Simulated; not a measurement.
Program: an electronic-structure code. Geometries: PBE0-D4/def2-TZVP. ΔE: electronic, gas phase. CBS: MP2 limit from def2 TZ/QZ plus the TZ coupled-cluster correction, frozen cores. Functionals use def2-TZVPP. One conformer a species, not always the lowest.

Consider the formal exchange of groups at a C–B bond: `BB(C)Cl` + `CC#CCCC` → `CCC#CCCC` + `BBCl`.

CCSD(T)/CBS gives +53.7 kJ/mol.

Question: Another level gave +46.2 kJ/mol. Which?
A. revPBE/def2-TZVPP
B. RPA@PBE/def2-TZVPP
C. LDA (SPW92)/def2-TZVPP
D. MP2/def2-TZVPP

Answer: B. RPA@PBE/def2-TZVPP 46.2, MP2/def2-TZVPP 53.5, revPBE 58.7, LDA (SPW92) 62.9 kJ/mol.

Largest T1 diagnostic among the species: 0.012.

At CCSD(T), def2-SVP lies −5.6 kJ/mol from the extrapolated value and def2-TZVPP −1.5 kJ/mol. Leaving LDA and LC-ωPBE aside and taking each functional with its dispersion term where it has one, the values, not all of them listed here, spread over 8.9 kJ/mol, from ωB97X-V to B97M-V. LDA lies +3.1 kJ/mol from PBE without D4. In def2-TZVPP, CCSD(T) changes the Hartree–Fock value by +4.0 kJ/mol (the triples alone add +0.6 kJ/mol) and MP2 changes it by +5.4 kJ/mol.

CCSD(T)/CBS has its own doubt, a few kJ/mol and more with outer-core shells, so smaller differences from it don't rank the levels.

Wall-clock times of runs on species here: PBE0-D4/def2-TZVP vibrational analysis (3 runs), 34 s to 2.2 min each. They ran on 2 threads of AMD EPYC 7R13 or Arm Neoverse V1, plus one NVIDIA H100 GPU for one of the runs. Shared hosts and GPUs; development build.
